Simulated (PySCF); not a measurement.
**Mayer bond orders and bond lengths**

3-nitrotoluene, C7H7NO2.
Atom-mapped SMILES: `[CH3:1][c:2]1[cH:3][cH:4][cH:5][c:6]([N+:7](=[O:8])[O-:9])[cH:10]1` (hydrogens: H11, H12, H13 on C1; H14 on C3; H15 on C4; H16 on C5; H17 on C10)

Geometry (GFN2-xTB, Å), atoms numbered from 1 in this order:
```
atom  x, y, z in Å
C1    -2.422   -0.694    0.261
C2    -1.063   -0.095    0.079
C3    -0.923    1.262   -0.208
C4     0.324    1.834   -0.392
C5     1.465    1.060   -0.293
C6     1.329   -0.291   -0.006
N7     2.508   -1.114    0.103
O8     2.355   -2.289    0.362
O9     3.584   -0.584   -0.072
C10    0.081   -0.871    0.181
H11   -2.968   -0.671   -0.682
H12   -2.353   -1.725    0.596
H13   -2.995   -0.124    0.990
H14   -1.809    1.874   -0.288
H15    0.407    2.887   -0.613
H16    2.450    1.478   -0.431
H17    0.022   -1.926    0.404
```

Bond orders from the PBE0/pcSseg-1 density (PySCF). Isolated species at its GFN2-xTB geometry, gas phase.

Q: Where do the orders between heavy atoms depart from those drawn in the SMILES?

A: The largest departure is 0.580, at N7–O9 (drawn single, 1.580), counting aromatic bonds as 1.5. Drawn single, order above 1.12: N7–O9 (1.580). Drawn single, order below 0.88: C6–N7 (0.771). Drawn double or triple, more than 0.30 short of the drawn order: N7–O8 (1.578). The bonds drawn aromatic range from 1.39 to 1.44. The SMILES, with its formal charges, is one Lewis structure only.

Q: Set the Mayer orders of the bonds beside their lengths.

A: 
| bond | drawn as | length (Å) | Mayer order |
| --- | --- | --- | --- |
| C1–C2 | single | 1.496 | 1.069 |
| C2–C3 | aromatic | 1.394 | 1.394 |
| C3–C4 | aromatic | 1.385 | 1.444 |
| C4–C5 | aromatic | 1.383 | 1.424 |
| C5–C6 | aromatic | 1.389 | 1.401 |
| C6–N7 | single | 1.441 | 0.771 |
| N7–O8 | double | 1.213 | 1.578 |
| N7–O9 | single | 1.213 | 1.580 |
| C6–C10 | aromatic | 1.389 | 1.386 |
| C10–C2 | aromatic | 1.386 | 1.396 |
| C1–H11 | single | 1.090 | 0.946 |
| C1–H12 | single | 1.086 | 0.957 |
| C1–H13 | single | 1.088 | 0.949 |
| C3–H14 | single | 1.080 | 0.972 |
| C4–H15 | single | 1.079 | 0.957 |
| C5–H16 | single | 1.079 | 0.936 |
| C10–H17 | single | 1.080 | 0.940 |

By pair of heavy elements: C–C: lowest C1–C2 (1.069, 1.496 Å), highest C3–C4 (1.444, 1.385 Å). N–O: all 2 within 0.02 of one another (1.578 to 1.580).

Q: Sum the orders of all bonds at each heavy atom with more than one neighbour and set the sums beside the valence in the SMILES.

A: C1 3.921 (drawn 4), C2 3.859 (drawn 4), C3 3.810 (drawn 4), C4 3.825 (drawn 4), C5 3.761 (drawn 4), C6 3.558 (drawn 4), N7 3.929 (drawn 4), C10 3.722 (drawn 4). Orders between atoms that aren't bonded are not in these sums.

For a closed shell the Mayer order of atoms A and B is Σ (PS)μν (PS)νμ over the basis functions μ on A and ν on B, with P the density and S the overlap matrix.

The PBE0/pcSseg-1 NMR shielding run behind this (17 atoms in its input) took 40 s (wall time) on one thread (processor not recorded).
